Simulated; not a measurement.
`O=C=[N][GeH]([F])[Cl]` and `[CH3][GeH]([F])[N]=C=O` differ in one atom or group.

PBE0-D4/def2-TZVP geometries, multiplicity 1. Each molecule was computed in one conformer, which needn't be the lowest.

Scalar relativity is left out up to krypton.

| property | `O=C=[N][GeH]([F])[Cl]` |
| --- | --- |
| HOMO–LUMO gap (PBE/def2-TZVPP) / eV | 5.86 |
| LUMO energy (B3LYP/def2-TZVPP) / eV | -1.30 |
| LUMO energy (PBE0/def2-TZVPP) / eV | -0.97 |
| LUMO energy (ωB97M-V/def2-TZVPP) / eV | 1.13 |
| HOMO–LUMO gap (PBE0/def2-TZVPP) / eV | 8.32 |
| size of the dipole moment (PBE/def2-TZVPP) / D | 2.06 |

Q: What does the change do to each property? (An estimate is asked.)

A: the program gave:
| property | `[CH3][GeH]([F])[N]=C=O` | shift |
| --- | --- | --- |
| HOMO–LUMO gap (PBE/def2-TZVPP) / eV | 6.38 | 0.52 |
| LUMO energy (B3LYP/def2-TZVPP) / eV | -0.11 | 1.19 |
| LUMO energy (PBE0/def2-TZVPP) / eV | 0.18 | 1.15 |
| LUMO energy (ωB97M-V/def2-TZVPP) / eV | 2.16 | 1.03 |
| HOMO–LUMO gap (PBE0/def2-TZVPP) / eV | 8.79 | 0.47 |
| size of the dipole moment (PBE/def2-TZVPP) / D | 3.51 | 1.45 |

With PBE0 the HOMO rises by 0.69 eV and the LUMO rises by 1.15 eV, so the gap widens by about 0.46 eV. PBE moves the HOMO by 0.64 eV and ωB97M-V by 0.71 eV. The zero-point energy changes by 91.8 kJ/mol with +9 modes. Dipoles are sizes alone; their direction can turn.

B3LYP here is the variant with VWN-RPA as its local correlation; programs differ in this.

Positive LUMOs are unbound, so they and the gaps depend on the basis.

Wall-clock times of runs on species here (7 to 10 atoms): PBE0-D4/def2-TZVPP single point (2 runs), 3.5 to 6 s each; B97M-V/def2-TZVPP single point (2 runs), 10 s each; wB97M-V/def2-TZVPP single point (2 runs), 13 to 16 s each; PBE0-D4/def2-TZVP relaxation (2 runs), 65 s to 2.7 min each; PBE0-D4/def2-TZVP vibrational analysis (2 runs), 3.3 to 3.6 min each. They ran on 4 threads of Arm Neoverse V2 (where recorded). Some hosts were shared, and the program was a development build.
